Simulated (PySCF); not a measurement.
PySCF 2.14 output of a UHF calculation on a single atom or ion in def2-SVP with the def2 core potential (60 electrons), with a scalar-relativistic core potential:

```
SCF conv_tol = 1e-09
number electrons alpha = 13  beta = 11
cycle= 1 E= -261.021541900017  delta_E= -0.0021  |g|= 0.0135  |ddm|= 0.0759
cycle= 2 E= -261.021698375503  delta_E= -0.000156  |g|= 0.00379  |ddm|= 0.0206
cycle= 3 E= -261.021712128575  delta_E= -1.38e-05  |g|= 0.000216  |ddm|= 0.00831
cycle= 4 E= -261.021712202753  delta_E= -7.42e-08  |g|= 4.01e-05  |ddm|= 0.000912
cycle= 5 E= -261.02171220519  delta_E= -2.44e-09  |g|= 8.86e-06  |ddm|= 0.000181
cycle= 6 E= -261.021712205288  delta_E= -9.77e-11  |g|= 1.41e-06  |ddm|= 4.4e-05
converged SCF energy = -261.021712205288  <S^2> = 2.0056466  2S+1 = 3.003762
```

The run itself started from symmetry-adapted Hartree-Fock orbitals and held the occupation by maximum overlap, so the iterations belong to that start.

Question: Which element, charge and spin multiplicity is this?

Answer: At⁺ (astatine, charge +1), multiplicity 3; the state was [Xe] 4f14 5d10 6s2 6p4, high-spin 3P determinant.

Energies and moments cover only the electrons outside the core potential. Spin-orbit coupling is strong in this species (close to jj coupling), so the high-spin LS determinant is a model state, not a physical level.

Cost: the PySCF run behind this needed 0.14 s (wall time) on one thread of Arm Neoverse N1. The host was shared with other jobs, which can slow a run. Work shared with other runs, such as the integrals, isn't counted.
